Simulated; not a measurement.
Reactions of `P[NH][ZnH]`.

Computed with an electronic-structure code on PBE0-D4/def2-TZVP structures; ΔE is electronic, products minus reactants. CCSD(T)/CBS adds triple-zeta CCSD(T) − MP2 to the extrapolated MP2 energy (def2 sets, frozen cores). This one scheme is used for every species, atoms too. DFT in def2-TZVPP. No spin–orbit coupling; open shells (•) take unrestricted orbitals. Elements past krypton have def2 core potentials. For Se, Te outer-core shells are correlated without core-valence functions, so the limit isn't a true one: a few kJ/mol of doubt a bond, and 10 to 20 or more in all where bonds break to atoms. Scalar relativity is left out up to krypton. One conformer a species, not always the lowest.

```
                                                  reaction  CCSD(T)/CBS(def2) (kJ/mol)
    `P[NH][ZnH]` + `N[SiH2]F` → `F[SiH2]NP` + `[NH2][ZnH]`                           ?
             `P[NH][ZnH]` + H₂Te → `P[TeH]` + `[NH2][ZnH]`                         -49
`P[NH][ZnH]` + `CCN[SiH3]` → `CCN([SiH3])P` + `[NH2][ZnH]`                          -4
                 `P[NH][ZnH]` → 4 H• + N• + P• + Zn (atom)                        1752
      `P[NH][ZnH]` + `N=C(O)O` → `OC(O)=NP` + `[NH2][ZnH]`                           ?
             `P[NH][ZnH]` + H₂Se → `P[SeH]` + `[NH2][ZnH]`                         -31
    `P[NH][ZnH]` + `O[SiH2]F` → `F[SiH2]OP` + `[NH2][ZnH]`                           1
```

Question: Fill in the missing values. (Best estimate.)

Answer: the program gave: `P[NH][ZnH]` + `N[SiH2]F` → `F[SiH2]NP` + `[NH2][ZnH]`: +8.3 kJ/mol; `P[NH][ZnH]` + `N=C(O)O` → `OC(O)=NP` + `[NH2][ZnH]`: -0.9 kJ/mol.

Largest T1 diagnostic: 0.017, for Zn (atom).

Wall times of runs on species here (3 to 15 atoms): PBE0-D4/def2-TZVPP single point (14 runs), 0.25 to 14 s each on 2 to 4 threads, plus one NVIDIA H100 GPU for one of the runs; PBE0-D4/def2-TZVP vibrational analysis (13 runs), 1.5 s to 5 min each on 2 to 4 threads. They ran on various AMD EPYC, Arm Neoverse and Intel Xeon processors (where recorded). Some hosts and some GPUs were shared, so the times are rough. The program was a development build.
